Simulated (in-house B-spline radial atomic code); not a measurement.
Ionisation energies with and without relativity, with size and susceptibility from the Dirac run. Dirac energy differences include first-order Breit, QED and recoil terms. NIST's values go from ground level to ground level; the uncertainty of those that are theory runs from under 0.1 % in few-electron ions to several per cent in heavy many-electron ones. Computed with a radial B-spline atomic code at the basis-set limit: non-relativistic Hartree-Fock and Dirac-Hartree-Fock, averages of the configuration (point nuclei without relativity, finite nuclei with it).

```tsv
ion	configuration	configuration after	ionisation non-relativistic (eV)	ionisation Dirac Breit and QED (eV)	tabulated value (eV)	radius at density 0.001 (bohr)	diamagnetic susceptibility (10⁻⁶ cm³/mol)
Li2+	1s1	bare	122.45	122.45	122.4544	1.51	-0.26392
N2+	[He] 2s2 2p1	[He] 2s2	47.17	47.16	47.4453	2.674	-3.9315
Ga2+	[Ar] 3d10 4s1	[Ar] 3d10	29.18	29.61	30.72576	3.335	-14.005
Se2+	[Ar] 3d10 4s2 4p2	[Ar] 3d10 4s2 4p1	30.16	30.20	31.697	3.604	-19.161
Pd2+	[Kr] 4d8	[Kr] 4d7	?	?	?	?	?
Hf2+	[Xe] 4f14 5d2	[Xe] 4f14 5d1	?	?	?	?	?
W2+	[Xe] 4f14 5d4	[Xe] 4f14 5d3	24.90	23.97	26	3.721	-33.04
Cm2+	[Rn] 5f8	[Rn] 5f7	27.29	20.10	20.1	3.638	-43.64
Bk2+	[Rn] 5f9	[Rn] 5f8	28.55	20.97	21.6	3.595	-43.029
```

(1) Fill in the row of Pd2+.

(2) Fill in the row of Hf2+.

Results:

(1) ionisation non-relativistic (eV): 33.01; ionisation Dirac Breit and QED (eV): 32.50; tabulated value (eV): 32.93; radius at density 0.001 (bohr): 3.313; diamagnetic susceptibility (10⁻⁶ cm³/mol): -23.807.

(2) ionisation non-relativistic (eV): 21.52; ionisation Dirac Breit and QED (eV): 20.70; tabulated value (eV): 22.55; radius at density 0.001 (bohr): 3.711; diamagnetic susceptibility (10⁻⁶ cm³/mol): -31.715.

Timing: 34 timed runs behind this took 0.01 to 2.4 s of wall time each (median 0.19 s), on one thread (processor not recorded).
